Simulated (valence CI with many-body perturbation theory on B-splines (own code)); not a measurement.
## Ds⁶⁸⁺ in brief

Level of theory: relativistic CI+MBPT: six valence electrons over a frozen Dirac-Fock core [Kr], radial functions for each j: 7 s, 7 p, 8 d, 6 f, 4 g, 1 h, with the one-electron correlation potential Σ1 (screened to all orders), the two-electron term Σ2, the three-electron term Σ3, Breit, model QED; selected single and double excitations, second order for the rest, scaled by the run's own slope (own B-spline code, finite nucleus).

No measured spectrum was set against this ion. As an estimate, large intervals hold to a few tenths of a per cent, small ones and those within an open d or f shell to about a per cent. Among the levels kept, up to 480 cm⁻¹ of a level comes from second order outside the variational space, and about a tenth of that is noise between levels of different J, which matters for small intervals. The list stops below the first excitations out of the core. Only levels of the ground parity were solved; by the run's estimate the other parity begins above the list, which can be wrong where configurations are misplaced.

Levels are named by their leading jj configuration (3d3/2^4 stands for four electrons in 3d with j = 3/2), which in mixed levels can hold well under half, so a name can repeat and another be missing.

Rates and lifetimes use the calculated energies. Strong lines usually hold to 10 to 20 %, long lifetimes can be off by a factor of two.

(1) What is the ground level?

(2) How well does LS coupling describe the low levels?

(3) What is the ionisation energy?

(4) Name the longest-lived excited levels whose lifetime is computed, and their main decay.

Results:

(1) (4d3/2^4 4d5/2^2) J=4, composition 43 % 4d⁶ ³F + 22 % 4d⁶ ⁵D + 17 % 4d⁶ ¹G, g = 1.203.

(2) Among the lowest 15 levels the leading LS term, summed over configurations, holds 50 % on average. For single configurations the figures are 50 % in LS and 99 % in jj coupling. Terms mix most in the J = 2 level at 159.45 eV, where the leading one holds 32 %.

(3) 4966.8 eV; NIST lists 4960 ± 50 eV (theoretical).

(4) (4d3/2^4 4d5/2^2) J=2 at 5.42 eV lives 62.3 s, mostly by E2 to (4d3/2^4 4d5/2^2) J=4; (4d3/2^4 4d5/2^2) J=0 at 19.32 eV lives 142 ms, mostly by E2 to (4d3/2^4 4d5/2^2) J=2.

The run behind this needed 13 min of wall time on one thread of Intel Xeon at 2.3 GHz. The host was shared with other jobs, which can slow a run.
